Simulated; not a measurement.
One change: `C=CS[Si](Cl)(Cl)Cl` becomes `O[Si](Cl)(Cl)Cl`.

PBE0-D4/def2-TZVP geometries, multiplicity 1. Each molecule was computed in one conformer, which needn't be the lowest.

```
                             property  `C=CS[Si](Cl)(Cl)Cl`
 HOMO–LUMO gap (PBE0/def2-TZVPP) / eV                  6.50
   LUMO energy (PBE0/def2-TZVPP) / eV                 -0.68
HOMO energy (ωB97M-V/def2-TZVPP) / eV                 -9.29
HOMO–LUMO gap (B3LYP/def2-TZVPP) / eV                  6.08
  HOMO–LUMO gap (PBE/def2-TZVPP) / eV                  4.47
  HOMO energy (B3LYP/def2-TZVPP) / eV                 -6.94
```

Task: Give the same properties after the change, and the shifts. (Best estimate.)

Result: Computed: 
| property | `O[Si](Cl)(Cl)Cl` | shift |
| --- | --- | --- |
| HOMO–LUMO gap (PBE0/def2-TZVPP) / eV | 9.30 | 2.80 |
| LUMO energy (PBE0/def2-TZVPP) / eV | -0.02 | 0.66 |
| HOMO energy (ωB97M-V/def2-TZVPP) / eV | -11.56 | -2.27 |
| HOMO–LUMO gap (B3LYP/def2-TZVPP) / eV | 8.70 | 2.62 |
| HOMO–LUMO gap (PBE/def2-TZVPP) / eV | 6.84 | 2.37 |
| HOMO energy (B3LYP/def2-TZVPP) / eV | -9.02 | -2.08 |

With PBE0 the HOMO falls by 2.14 eV and the LUMO rises by 0.66 eV, so the gap widens by about 2.80 eV. PBE moves the HOMO by -1.80 eV and ωB97M-V by -2.27 eV.

B3LYP here is the variant with VWN-RPA as its local correlation; programs differ in this.

Positive LUMOs are unbound, so they and the gaps depend on the basis.

Wall times of runs on species here (6 to 10 atoms): PBE0-D4/def2-TZVPP single point (2 runs), 6 s each on 2 threads, plus one NVIDIA H100 GPU for one of the runs; PBE0-D4/def2-TZVP vibrational analysis, 2.7 min on 2 threads. The processor was AMD EPYC 7R13 (where recorded). Some hosts and some GPUs were shared, and the program was a development build.
